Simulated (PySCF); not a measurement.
## Checking a proposed structure

A compound C₆H₁₃FOSi gives the data below (simulated from a calculation) and was assigned the structure `C[SiH2]OC/C(C)=C\CF`.

¹³C{¹H} NMR (computed): δ 147.4 (C), 144.6 (CH), 85.0 (CH2), 76.4 (CH2), 60.2 (CH3), -3.0 (CH3).

¹H NMR (400 MHz, computed): δ 6.58 (m, 1H), 5.22 (m, 2H), 4.37 (q, 2H), 3.96 (s, 2H), 3.58 (s, 3H), 0.25 (t, 3H).

- GFN2-xTB structure
- shieldings: GIAO PBE0/pcSseg-1
- run in PySCF 2.14.0 with density-fitted response routines
- single conformer, averaged over atoms made equivalent by symmetry, fast rotation or ring inversion, non-relativistic Hamiltonian, no solvent

Referencing at the same level of theory: ¹H, ¹³C vs TMS.

(1) Compare with the shifts computed for the proposed structure, pairing carbons in order of shift.

(2) Which isomer fits?

## Answers

(1) Atom-mapped SMILES (the numbers label the heavy atoms): `[CH3:1][SiH2:2][O:3][CH2:4]/[C:5]([CH3:6])=[CH:7]\[CH2:8][F:9]`. Each H is labelled by its parent atom.

| atom | computed for proposal | given list | difference |
| --- | --- | --- | --- |
| C5 | 157.6 | 147.4 | +10.2 |
| C7 | 126.6 | 144.6 | -18.0 |
| C8 | 80.5 | 85.0 | -4.5 |
| C4 | 66.6 | 76.4 | -9.8 |
| C6 | 23.1 | 60.2 | -37.1 |
| C1 | -2.6 | -3.0 | +0.4 |

The rms difference is 17.9 ppm and the largest -37.1 ppm at C6 (allylic methyl carbon). The proposal doesn't fit.

(2) `COC/C(=C\CF)[SiH2]C`.

- Carbon types of the structure: 1 × C, 1 × CH, 2 × CH2, 2 × CH3, leaving 2 H on heteroatoms.
- δC 147.4: fully substituted alkene carbon; as expected for a trigonal carbon in a double bond.
- δC 85.0: allylic sp3 CH2 bonded to F; the inductive effect lowers its shielding.
- δC 76.4: allylic sp3 CH2 bonded to O; the inductive effect lowers its shielding.
- δC 60.2: methyl carbon bonded to O; pulled downfield by the heteroatom.

Other isomers checked: CC/C=C(/CCF)[SiH2]O (rms 20.6 ppm); CC/C=C(/C)O[SiH2]CF (rms 29.8 ppm).

The data come from this structure; uniqueness wasn't tested.

Splittings by ¹⁹F in the carbon and heteronuclear signals aren't shown, as no couplings were computed. Shifts are as computed. Against solution values, carbons near 30 ppm lie about +3 ppm off and those near 130 ppm about +5 ppm. Of 1309 compounds with measured shifts, 239 miss one by over three times the rms of a fit or turn the order of signals round; such compounds aren't used in these exercises. No couplings were computed; multiplicities are counted from neighbouring protons, with m where these are inequivalent, close in shift, in a saturated or five-membered ring or joined by F or P, and br s for small geminal =CH2 splittings.

Run times: 4 timed runs behind this (PBE0/pcSseg-1 NMR shielding; inputs of 22 atoms) took 49 to 88 s of wall time each, on one thread of various Arm Neoverse processors. The hosts were shared with other jobs.
